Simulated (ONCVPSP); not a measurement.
Am, ONCV: configuration errors across variants

- Element: Am
- Generator: ONCVPSP 4.0.1
- Type: optimised norm-conserving Vanderbilt (ONCV)
- Functional: PBE
- Relativity: scalar-relativistic
- Frozen core: [Xe] 4f14 5d10
- Valence charge: 17
- Reference configuration: 5f7 6s2 6p6 7s2
- Partial waves: 6s+7s: rc 2.65 bohr, ncon 3, nbas 6, qcut 6 1/bohr, 2 projectors; 6p: rc 1.85 bohr, ncon 3, nbas 7, qcut 5 1/bohr, 2 projectors, debl 3.4 Ha; d scattering state at 0.26 Ha: rc 2.15 bohr, ncon 4, nbas 8, qcut 5.2 1/bohr, 1 projector; 5f: rc 1.20 bohr, ncon 4, nbas 7, qcut 10.2 1/bohr, 2 projectors, debl 1.5 Ha
- Local potential: polynomial inside 0.95 bohr (lpopt 3, dvloc0 0 Ha)
- Core correction: Teter function, fcfact 5.5, rcfact 1.5

In the d channel the program set the typed energies aside and used 0.050 Ha.

All-electron excitation energies from the reference (eV): (1) 5f7 6s2 6p6 7s1 6.393; (2) 5f7 6s2 6p6 7s0 18.268; (3) 5f7 6s2 6p6 6d1 7s1 2.718.

A true bound ghost makes a file unfit for plane-wave use even where its test errors are small: the radial tests pick states by their node count and pass the ghost by.

Errors AE − PS in meV (a dash: test not solved or not reliable):

| change | (1) | (2) | (3) | bound ghosts | GHOST(+) flags above zero |
| --- | --- | --- | --- | --- | --- |
| base | -4.9 | -15 | -11 | s, p, d | f |
| core correction Teter function, fcfact 1.4, rcfact 1.5 | -4.5 | -12 | -10 | s, p, d | f |
| core correction Teter function, fcfact 2.2, rcfact 1.5 | -4.6 | -13 | -11 | s, p, d | f |
| core correction Teter function, fcfact 2.8, rcfact 1.5 | -4.7 | -13 | -11 | s, p, d | f |
| core correction Teter function, fcfact 3.4, rcfact 1.5 | -4.7 | -13 | -11 | s, p, d | f |
| core correction Teter function, fcfact 4.9, rcfact 1.5 | -4.8 | -15 | -11 | s, p, d | f |
| core correction Teter function, fcfact 5.4, rcfact 1.5 | -4.9 | -15 | -11 | s, p, d | f |
| core correction Teter function, fcfact 6.1, rcfact 1.5 | -5.0 | -15 | -11 | s, p, d | f |
| core correction Teter function, fcfact 7, rcfact 1.5 | -5.0 | -16 | -12 | s, p, d | f |
| core correction Teter function, fcfact 7.8, rcfact 1.5 | -5.1 | -17 | -12 | s, p, d | f |

Question: Give the same row for: core correction Teter function, fcfact 4.1, rcfact 1.5.

Answer: -4.8, -14, -11; bound ghosts: s, p, d; GHOST(+) flags above zero: f.

Time and hardware: 11 timed runs behind this took 4.4 to 4.5 s of wall time each (median 4.5 s), on one thread (processor not recorded).
